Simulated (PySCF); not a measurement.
Intended: CHCl (SMILES [CH]Cl), singlet, geometry from GFN2-xTB, PySCF with PBE/3-21G.

The PySCF input:
```python
from pyscf import gto, scf, dft

mol = gto.M(
    atom='''
C    -1.02555045    0.51141695    0.04925011
Cl    0.46670147   -0.16319083   -0.01323040
H    -1.78062225   -0.29425759   -0.07058381
''',
    basis='3-21g',
    verbose=4,
)

mf = dft.RKS(mol)
mf.xc = 'pbe'
mf.disp = 'd3-bj'
mf.kernel()
mf.analyze()
```

Output, abridged:

```
basis = 3-21g
ecp = {}

******** <class 'pyscf.dft.rks.RKS'> ********
method = RKS
initial guess = minao
damping factor = 0
level_shift factor = 0
DIIS = <class 'pyscf.scf.diis.CDIIS'>
diis_start_cycle = 1
diis_space = 8
diis_damp = 0
SCF conv_tol = 1e-09
SCF conv_tol_grad = None
SCF max_cycles = 50
direct_scf = True
direct_scf_tol = 1e-13
XC library pyscf.dft.libxc version 7.1.2
    S. Lehtola, C. Steigemann, M. J. T. Oliveira, and M. A. L. Marques,  SoftwareX 7, 1–5 (2018)
XC functionals = pbe
    J. P. Perdew, K. Burke, and M. Ernzerhof,  Phys. Rev. Lett. 77, 3865 (1996)
    J. P. Perdew, K. Burke, and M. Ernzerhof,  Phys. Rev. Lett. 78, 1396 (1997)
    J. P. Perdew, K. Burke, and M. Ernzerhof,  Phys. Rev. Lett. 77, 3865 (1996)
    J. P. Perdew, K. Burke, and M. Ernzerhof,  Phys. Rev. Lett. 78, 1396 (1997)
radial grids:
    Treutler-Ahlrichs [JCP 102, 346 (1995); DOI:10.1063/1.469408] (M4) radial grids

becke partition: Becke, JCP 88, 2547 (1988); DOI:10.1063/1.454033
pruning grids: <function nwchem_prune>
grids dens level: 3
symmetrized grids: False
atomic radii adjust function: <function treutler_atomic_radii_adjust>
small_rho_cutoff = 0
Set gradient conv threshold to 3.16228e-05
Initial guess from minao.
tot grids = 42808
Traceback (most recent call last):
  File "input.py", line 16, in <module>
  File "<string>", line 2, in kernel
  File "site-packages/pyscf/scf/hf.py", line 2099, in scf
  File "site-packages/pyscf/scf/hf.py", line 133, in kernel
  File "site-packages/pyscf/scf/hf.py", line 311, in energy_tot
  File "site-packages/pyscf/scf/dispersion.py", line 256, in check_disp
ValueError: Unknown dispersion version d3-bj.
```

**Question.** Diagnose this run.

**Answer.** The dispersion key is misspelt. The program stops before any SCF cycle: `ValueError: Unknown dispersion version d3-bj.`. Mend: drop it, as the mended run does, or spell it d3bj.
```diff
 mf.xc = 'pbe'
-mf.disp = 'd3-bj'
 mf.kernel()
```
The mended run converges to -496.05218 Eh.
